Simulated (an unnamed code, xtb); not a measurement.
Molecule: sum formula H$_{4}$O$_{2}$F, charge -1, multiplicity 1. It need not be the lowest isomer of its formula. SMILES: O.O.[F-]
Structure (B3LYP-D3(BJ)/def2-TZVP (unnamed code) minimum search):
```
F
H 1 1.5188
O 2 1.0206 1 168.73
H 3 0.9624 2 100.88 1 -16.79
H 1 1.5188 2 89.20 3 -21.49
O 5 1.0206 1 168.73 2 -21.49
H 6 0.9624 5 100.88 1 -16.79
```
Charge -1, spin multiplicity 1.

Harmonic wavenumbers from GFN2-xTB (xtb, at its own minimum), cm⁻¹: 35, 62, 255, 292, 375, 512, 546, 896, 949, 1573, 1608, 2662, 2910, 3647, 3666.

Problem. Give the harmonic wavenumbers at B3LYP-D3(BJ)/def2-TZVP (unnamed code, finite differences of forces, unscaled).

Solution. 39, 74, 294, 361, 372, 518, 559, 1035, 1042, 1701, 1762, 2718, 2927, 3829, 3829 cm⁻¹. Zero-point energy 30.1 kcal/mol.
